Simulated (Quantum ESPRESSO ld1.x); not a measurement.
Results of a calculation; reference values are marked as such.
Q: The aim is the radium ion Ra+ in [Rn] 7s1. What will ld1.x (Quantum ESPRESSO 7.5) do with this input?

```
 &input
    zed=88.0,
    iswitch=1,
    rel=0,
    dft='PBESOL',
    config='[Rn] 7s1 1s1',
    prefix='ld1',
    max_out_wfc=37,
    file_charge='ld1.rho',
 /
```

A: Refused. The program stops in el_config with "wavefunction 1S found too many times": the bracketed core already holds 1s.

Output (excerpt):

```
     Program LD1 v.7.5 starts

 %%%%%%%%%%%%%%%%%%%%%%%%%%%%%%%%%%%%%%%%%%%%%%%%%%%%%%%%%%%%%%%%%%%%%%%%%%%%%%
     Error in routine el_config (17):
     wavefunction 1S found too many times
 %%%%%%%%%%%%%%%%%%%%%%%%%%%%%%%%%%%%%%%%%%%%%%%%%%%%%%%%%%%%%%%%%%%%%%%%%%%%%%

     stopping ...
```

Run on one thread of a shared host, so times are rough (Intel(R) Xeon(R) Processor @ 2.60GHz): 0.49 s of CPU time, 0.51 s wall.
